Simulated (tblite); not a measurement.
Species: C₉H₉ (doublet state).
Z-matrix (Å and degrees, GFN2-xTB geometry), rows numbered from 1:
```
C 
C   1  1.3405
C   2  1.4647  1  131.21
C   3  1.5080  2  120.17  1   -34.94
C   4  1.4913  3   60.37  2   109.22
C   2  1.5029  1  105.22  3   179.90
C   6  1.5173  2  109.09  1    30.76
C   1  1.4825  2  103.59  3  -179.86
C   7  1.4691  6   61.05  2  -100.99
H   1  1.0702  2  131.00  3     0.06
H   3  1.0840  2  113.46  1   179.86
H   4  1.0789  3  117.24  5  -108.68
H   4  1.0796  3  118.06  5   108.81
H   5  1.0789  3  117.21  4   108.61
H   5  1.0796  3  118.11  4  -108.81
H   6  1.0819  2  121.76  1  -179.97
H   7  1.0688  6  135.36  9  -127.09
H   9  1.0688  6  135.24  7   127.00
```

Computed values, GFN2-xTB/tblite, gas phase, harmonic and unscaled. The method is semi-empirical: single wavenumbers can be off by several per cent or more. One conformer, not necessarily the lowest. Open shells enter through the occupations alone, without spin polarisation, and single modes of such species can be off by tens of per cent.

Problem. How many normal modes are there?

Solution. 18 atoms, non-linear: 3N − 6 = 48.

Problem. What is the point group of the computed structure, and how do the modes divide by symmetry?

Solution. Cs. The vibrations span 28 a′ + 20 a″.

Problem. How many distinct wavenumbers does the calculation give?

Solution. 48: Cs has no degenerate species.

Problem. How many fundamentals are allowed in the infrared by symmetry?

Solution. 48 of 48: in Cs every mode is allowed. All fundamentals are allowed in the Raman spectrum.

Problem. What zero-point energy do the modes add up to?

Solution. Half the sum of the wavenumbers, 31880 cm⁻¹, or 381.4 kJ/mol from 48 modes, 177.0 kJ/mol of it from above 1550 cm⁻¹.

Problem. How far is the lowest real mode excited at 200 K, as a harmonic oscillator?

Solution. 45.8 cm⁻¹ is a vibrational temperature θ of 66 K. The population of v = 1 over v = 0 is exp(−θ/T) = 0.72, and the mean quantum number is 2.6.

On one thread, AMD EPYC 9R45 (x86_64), shared host with 96 logical CPUs at a one-minute load of 43, this took 0.45 s wall. The figure is for the frequency step alone.
